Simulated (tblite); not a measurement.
Compound: C5H10BNO.
SMILES with atom numbers: `[CH3:1][B:2]([CH3:3])[CH2:4]/[CH:5]=[N:6]/[CH:7]=[O:8]` (hydrogens: H9, H10, H11 on C1; H12, H13, H14 on C3; H15, H16 on C4; H17 on C5; H18 on C7)

Computed with GFN2-xTB (tblite), gas phase: L-BFGS steps from a force-field or distance-geometry start until the largest atomic force falls under 0.01 eV/Å.

Step 67: E = -652.5735 eV
```
atom  x, y, z in Å  |  force x, y, z in eV/Å
C1     -2.3289   -1.2116   -0.6810    0.000   0.021  -0.016
B2     -1.2066   -0.1675   -0.3268    0.056   0.010  -0.033
C3     -1.4044    1.3643   -0.6208   -0.010  -0.009  -0.022
C4      0.1392   -0.7346    0.3264   -0.038  -0.028  -0.006
C5      1.2932    0.1905    0.3471    0.012  -0.073   0.008
N6      2.3725   -0.1067   -0.2155    0.002   0.053  -0.033
C7      3.5805    0.3883   -0.5005   -0.035  -0.087   0.006
O8      3.8669    1.1116   -1.4209   -0.014   0.051  -0.011
H9     -2.5673   -1.8918    0.1334    0.053  -0.013   0.039
H10    -3.2566   -0.7535   -1.0099   -0.051   0.001  -0.011
H11    -1.9757   -1.8412   -1.4971   -0.019  -0.024  -0.027
H12    -1.6362    1.8913    0.3054    0.051   0.006   0.031
H13    -2.2326    1.5638   -1.2965    0.003   0.003  -0.022
H14    -0.5155    1.8398   -1.0314    0.000  -0.009   0.032
H15    -0.0992   -0.9989    1.3622   -0.016   0.020  -0.029
H16     0.4445   -1.6538   -0.1782   -0.032  -0.003   0.055
H17     1.1625    1.1240    0.9011    0.047   0.032   0.014
H18     4.3550   -0.1075    0.1269   -0.011   0.048   0.025
```

Step 68: E = -652.5754 eV
```
atom  x, y, z in Å  |  force x, y, z in eV/Å
C1     -2.3256   -1.2107   -0.6837    0.008   0.039  -0.021
B2     -1.2065   -0.1668   -0.3220    0.080   0.008  -0.030
C3     -1.3968    1.3634   -0.6256   -0.017  -0.007  -0.032
C4      0.1356   -0.7353    0.3392   -0.048  -0.036   0.005
C5      1.2928    0.1855    0.3601   -0.043  -0.078   0.002
N6      2.3671   -0.1107   -0.2113    0.040   0.024  -0.041
C7      3.5705    0.3886   -0.5079   -0.051  -0.029   0.016
O8      3.8359    1.1333   -1.4179    0.009   0.025  -0.010
H9     -2.5597   -1.9043    0.1191    0.044  -0.027   0.069
H10    -3.2553   -0.7544   -1.0088   -0.055   0.004  -0.012
H11    -1.9652   -1.8257   -1.5069   -0.020  -0.041  -0.059
H12    -1.6168    1.9026    0.2951    0.040   0.012   0.062
H13    -2.2277    1.5622   -1.2976   -0.009   0.007  -0.030
H14    -0.5083    1.8292   -1.0465    0.024  -0.009   0.018
H15    -0.1085   -0.9907    1.3754   -0.023   0.012  -0.013
H16     0.4374   -1.6601   -0.1574   -0.028   0.009   0.048
H17     1.1654    1.1146    0.9217    0.060   0.044   0.019
H18     4.3567   -0.1143    0.0987   -0.013   0.044   0.008
```

Step 69: E = -652.5784 eV
```
atom  x, y, z in Å  |  force x, y, z in eV/Å
C1     -2.3190   -1.2086   -0.6911    0.020   0.031  -0.023
B2     -1.2035   -0.1661   -0.3185    0.092  -0.004  -0.007
C3     -1.3818    1.3613   -0.6358   -0.013   0.003  -0.039
C4      0.1279   -0.7369    0.3638   -0.045  -0.040   0.024
C5      1.2896    0.1773    0.3879   -0.008  -0.065  -0.037
N6      2.3553   -0.1125   -0.2045    0.013   0.015  -0.001
C7      3.5517    0.3904   -0.5242   -0.097   0.061   0.041
O8      3.7838    1.1666   -1.4178    0.035  -0.021  -0.003
H9     -2.5408   -1.9247    0.0948    0.027  -0.021   0.081
H10    -3.2541   -0.7552   -1.0061   -0.035  -0.007  -0.002
H11    -1.9502   -1.8005   -1.5270   -0.033  -0.046  -0.091
H12    -1.5794    1.9179    0.2787    0.023   0.015   0.083
H13    -2.2187    1.5592   -1.3000   -0.013   0.024  -0.035
H14    -0.4928    1.8103   -1.0732    0.035  -0.011   0.000
H15    -0.1311   -0.9754    1.4001   -0.028  -0.003  -0.010
H16     0.4274   -1.6697   -0.1188   -0.031   0.019   0.045
H17     1.1695    1.0967    0.9693    0.090   0.016  -0.010
H18     4.3573   -0.1238    0.0460   -0.031   0.033  -0.016
```

Problem. Estimate the geometry and energy of step 70. (The exact step hangs on the optimiser's Hessian estimate; all steps are aligned on step 69, rigid shifts and turns removed.)

Solution. E = -652.5814 eV, largest force 0.195 eV/Å
```
atom  x, y, z in Å  |  force x, y, z in eV/Å
C1     -2.3135   -1.2058   -0.6978    0.015   0.039  -0.019
B2     -1.1981   -0.1651   -0.3245    0.060  -0.021   0.023
C3     -1.3690    1.3602   -0.6442   -0.028   0.002  -0.034
C4      0.1203   -0.7397    0.3776   -0.018  -0.030   0.054
C5      1.2892    0.1638    0.4003   -0.129  -0.007   0.031
N6      2.3485   -0.1235   -0.2008    0.071  -0.056  -0.090
C7      3.5343    0.3931   -0.5331   -0.080   0.175   0.029
O8      3.7406    1.2002   -1.4064    0.034  -0.060  -0.006
H9     -2.5146   -1.9346    0.0809   -0.011  -0.034   0.101
H10    -3.2574   -0.7591   -0.9997    0.011  -0.022   0.015
H11    -1.9439   -1.7839   -1.5414   -0.036  -0.063  -0.146
H12    -1.5459    1.9247    0.2683   -0.010   0.024   0.114
H13    -2.2119    1.5594   -1.3000   -0.003   0.049  -0.037
H14    -0.4801    1.7976   -1.0891    0.074   0.013  -0.061
H15    -0.1545   -0.9500    1.4157   -0.034  -0.035  -0.005
H16     0.4151   -1.6838   -0.0840   -0.036   0.006   0.038
H17     1.1794    1.0769    0.9933    0.084   0.033  -0.009
H18     4.3527   -0.1244    0.0084    0.037  -0.015   0.003
```

The energy changes by -0.0030 eV. The first-order estimate −F·Δx gives -0.0052 eV and the mean of the old and new forces, exact on a quadratic surface, -0.0031 eV. The step makes an angle of 81° with the force vector and moves no atom by more than 0.056 Å.

The cost below is that of the whole relaxation. Time: 0.76 s. Hardware: one thread, Arm Neoverse V1 (aarch64), shared host.
